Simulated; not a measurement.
Consider the substitution at a C–In bond: `C[CH2][In]([F])[SH]` + `Sc1ccccc1` → `CCSc1ccccc1` + `[F][InH][SH]`.

Calculated with an electronic-structure code (gas phase, PBE0-D4/def2-TZVP geometries, no zero-point term in ΔE). CCSD(T)/CBS adds triple-zeta CCSD(T) − MP2 to the extrapolated MP2 energy (def2 sets, frozen cores). Functionals use def2-TZVPP. def2 core potentials past Kr. For In outer-core shells are correlated without core-valence functions, which leaves a few kJ/mol of doubt a bond. One conformer a species, not always the lowest.

| level | ΔE (eV) |
| --- | --- |
| BLYP-D4 | 0.16 |
| HF/CBS(def2) | 0.18 |

(1) What does CCSD(T)/CBS give? (An estimate is asked.)

Largest T1 diagnostic among the species: 0.016.

Results:

(1) The calculation gave: +0.21 eV. The listed levels differ from it by -0.05, -0.03 eV.

Leaving LDA and LC-ωPBE aside and taking each functional with its dispersion term where it has one, the values, not all of them listed here, spread over 0.17 eV, from B97M-V to B2PLYP. LDA lies −0.15 eV from PBE without D4. The D4 term adds −0.08 eV with B3LYP and −0.05 eV with PBE0; it sums over pairs of atoms, weighted by their polarisabilities, and B3LYP, whose exchange is more repulsive, gets the larger term.

B3LYP here is the variant with VWN-RPA as its local correlation; programs differ in this.

CCSD(T)/CBS has its own doubt, a few kJ/mol and more with outer-core shells, so smaller differences from it don't rank the levels.

Wall times of runs on species here (5 to 19 atoms): LC-wPBE/def2-TZVPP single point (3 runs), 2.2 to 12 s each on 2 threads, plus one NVIDIA H100 GPU for 2 of the runs; PBE0-D4/def2-TZVP vibrational analysis (3 runs), 53 s to 6.2 min each on 2 to 4 threads, plus one NVIDIA H100 GPU for one of the runs. The processor was AMD EPYC 7R13 (where recorded). Some hosts and some GPUs were shared with other jobs. The program was a development build.
